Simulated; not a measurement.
Values are calculated unless marked as measured or tabulated.
Polarisability of the radium ion Ra8+, [Hg], at imaginary frequency. Level of theory: non-relativistic Kohn-Sham, exchange-only LDA, spin-polarised, spherical densities, point nucleus; relativity is left out, which matters for an element this heavy (a radial shooting solver on a logarithmic mesh with Libxc functionals). Response by self-consistent Sternheimer equations with the Hartree and adiabatic exchange-only LDA kernel.

w (hartree),alpha1(iw) (bohr^3),alpha2(iw) (bohr^5)
0.00266,4.842,7.657
0.0143,4.840,7.657
0.0360,4.830,7.653
0.0697,4.797,7.641
0.118,4.716,7.609
0.186,4.546,7.540
0.280,4.230,7.397
0.413,3.726,7.115
0.605,3.054,6.593
0.892,2.333,5.702
1.35,1.696,4.398
2.12,1.177,2.891
3.59,0.7174,1.578
6.94,0.3179,0.6539
17.5,0.08427,0.1441

Static values: alpha1 = 4.842 bohr^3 (0.7175 angstrom^3; uncoupled 9.293), alpha2 = 7.657 bohr^5, alpha3 = 28.07 bohr^7. C6 = 17.31, C8 = 175.0, triple-dipole C9 = 54.20 atomic units. One-pole (London) frequency 4 C6 / (3 alpha1^2) = 0.985 hartree, against 3.980 for minus the highest occupied eigenvalue. The dipole shielding factor is 0.909, as the force sum rule N/Z = 0.909 demands.

Time and hardware: the run behind this took 1.8 s of wall time on one thread (processor not recorded).
